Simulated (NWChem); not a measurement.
# BH4OF; SMILES of its parts FB.O

```xyz
7

B     -0.6904     0.3072     0.0000
H     -1.3008     0.2098     1.0510
H     -1.3008     0.2098    -1.0510
F      0.3382     1.2197     0.0000
O      0.1657    -1.1764     0.0000
H      0.7489    -1.1722     0.7731
H      0.7489    -1.1722    -0.7731
```
Atoms are numbered in this order, from 1.

Results from NWChem. Pople sets run with spherical d functions. Coordinates come from a PBE0/def2-SVP optimisation. Atomic charges in e: unrestrained fits to the electrostatic potential beside Mulliken populations; buried atoms are poorly determined by the fit.

Q: Predict the results for Hartree-Fock/6-31G*. Quantities: ESP B1; Mulliken B1; ESP F4; Mulliken F4; ESP O5; Mulliken O5; relative RMS misfit of the potential (%).

A: 
```
Property                                  Result
----------------------------------------  ------
ESP B1                                      0.64
Mulliken B1                                 0.62
ESP F4                                     -0.42
Mulliken F4                                -0.47
ESP O5                                     -0.68
Mulliken O5                                -0.85
relative RMS misfit of the potential (%)      14
```
